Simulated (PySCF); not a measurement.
# Identify the compound

An unknown has the formula C₆H₁₀OSi₂. Its calculated NMR data are:

1H NMR (400 MHz, computed): δ 6.89 (s, 1H), 5.80 (m, 1H), 5.68 (m, 1H), 5.54 (m, 1H), 4.32 (m, 2H), 3.86 (m, 2H), 3.49 (d, 2H).

13C{1H} NMR (computed): δ 236.4 (C), 182.0 (C), 160.3 (CH), 144.8 (CH), 125.7 (CH2), 50.8 (CH2).

All values are calculated (PySCF): NMR shieldings at PBE0/pcSseg-1/GIAO, geometry from GFN2-xTB. One conformer, in vacuum, relativity neglected, fast rotation and ring inversion assumed for equivalent nuclei.

References, each an isolated molecule treated in the same way: 1H (σref 31.72), 13C (σref 186.93) against TMS.

Question: Propose a structure and justify it.

Answer: 
- The formula gives 4 degrees of unsaturation (1 ring in the answer).
- 6 carbon signals for 6 carbons: no two carbons are equivalent.
- Carbon types of the structure: 2 × C, 2 × CH, 2 × CH2, leaving 4 H on heteroatoms.
- δC 236.4: carbonyl carbon.
- δC 182.0: β carbon of a C=C–C=O unit; conjugation with the carbonyl draws π density from the β position.
- δC 160.3: α carbon of a C=C–C=O unit; an sp2 carbon of a C=C bond.
- δC 144.8: alkene CH; an sp2 carbon of a C=C bond.
- δC 125.7: terminal =CH2 carbon; the olefinic region.
- δH 6.89: hydrogen on an α carbon of a C=C–C=O unit; a vinylic proton, deshielded by the sp2 carbon and the C=C anisotropy.
- δH 5.80: hydrogen on an alkene CH; olefinic region.

Structure: `C=CCC1=CC(=O)[SiH2][SiH2]1`.

This is the structure that produced the data.

Shifts are as computed. Against solution values, carbons near 30 ppm lie about +3 ppm off and those near 130 ppm about +5 ppm. Of 1211 compounds with measured shifts, 218 miss one by over three times the rms of a fit or turn the order of signals round; such compounds aren't used in these exercises. Multiplicities follow the n + 1 count of equivalent neighbours, as no J values were calculated; m marks all less simple cases, F and P coupling included.

Cost: the PBE0/pcSseg-1 NMR shielding run behind this (19 atoms in its input) took 3.2 min of wall time on one thread of Intel Xeon at 2.5 GHz, with a peak memory of 1.1 GiB. The host was shared with other jobs.
